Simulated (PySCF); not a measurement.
# Whose spectrum? (redox-flow and redox-shuttle molecule)

All values: TDDFT B3LYP/6-31G*, gas phase, PySCF SCF with an in-house response code, fitting set def2-universal-JFIT up to Ne and JKFIT beyond, grid level 1 (kernel 0), vertical, one conformer each, geometries GFN2-xTB; core orbitals frozen in the response. The lowest 8 singlets were sought, and the brightest is taken among them. The runs took 2 to 3 CPU minutes each on shared server CPUs.

Some members have dark charge-transfer states, which this functional places too low.

One system has its HOMO at -6.27 eV, its LUMO at -2.18 eV and these singlet states:

```tsv
state	eV	f
S1	3.40	0.071
S2	3.62	0.000
S3	3.82	0.016
S4	4.14	0.006
S5	4.29	0.061
S6	4.51	0.002
S7	4.56	0.008
S8	4.68	0.005
```

Question: Which is it?
A. N#Cc1ccc(SSSc2ccccc2)cc1 (C13H9NS3)
B. O=Cc1ccc(SSSc2ccccc2)cc1 (C13H10OS3)
C. Clc1cccc(SSSc2ccccc2)c1 (C12H9ClS3)

Answer: B.

Question: How do the candidates compare?

Answer: 
```tsv
system	HOMO / eV	LUMO / eV	S1 / eV	f(S1)	brightest state sought / eV
Clc1cccc(SSSc2ccccc2)c1	-6.13	-1.71	3.61	0.045	3.61
N#Cc1ccc(SSSc2ccccc2)cc1	-6.72	-2.03	3.93	0.110	3.93
O=Cc1ccc(SSSc2ccccc2)cc1	-6.27	-2.18	3.40	0.071	3.40
```

Hardware for the timed run behind this: one thread of Arm Neoverse N1. The host was shared with other jobs.
